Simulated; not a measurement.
Th II, configuration [Rn] 6d2 7p1 (not the ground configuration). Calculated with a radial shooting solver on a logarithmic mesh with Libxc functionals: scalar-relativistic Kohn-Sham, PBE, spin-polarised, spherical densities, finite nucleus; open shells are filled with parallel spins first (spin-orbit coupling, left out, can overturn this in heavy ions); Fermi nuclear charge, rms radius 5.7848 fm.

Unscreened Slater integrals over Kohn-Sham orbitals (eV). They are taken over the spin-up orbitals.

| integral | value |
|---|---|
| F0(7p,7p) | 5.0710 |
| F2(7p,7p) | 2.8031 |
| F0(7p,6d) | 5.9790 |
| F2(7p,6d) | 2.3975 |
| G1(7p,6d) | 1.4399 |
| G3(7p,6d) | 1.0996 |
| F0(7p,6p) | 6.3361 |
| F2(7p,6p) | 1.6275 |
| G0(7p,6p) | 0.28476 |
| G2(7p,6p) | 0.39970 |
| F0(7p,6s) | 6.4550 |
| G1(7p,6s) | 0.51536 |
| F0(6d,6d) | 8.5955 |
| F2(6d,6d) | 4.5642 |
| F4(6d,6d) | 3.0430 |
| F0(6d,6p) | 10.056 |
| F2(6d,6p) | 4.7191 |
| G1(6d,6p) | 5.0150 |
| G3(6d,6p) | 3.1581 |
| F0(6d,6s) | 10.466 |
| G2(6d,6s) | 2.4374 |
| F0(6p,6p) | 13.054 |
| F2(6p,6p) | 7.1548 |
| F0(6p,6s) | 14.204 |
| G1(6p,6s) | 8.9202 |
| F0(6s,6s) | 15.890 |

Derived for the open shells (J is the average intra-shell exchange parameter used in DFT+U). 6d: Racah B = F2/49 - 5 F4/441 = 0.05865 eV, C = 35 F4/441 = 0.2415 eV, C/B = 4.12, F4/F2 = 0.667, J = (F2 + F4)/14 = 0.5434 eV. 7p: J = F2/5 = 0.5606 eV.

Timing: the run behind this took 0.43 s of wall time on one thread (processor not recorded).
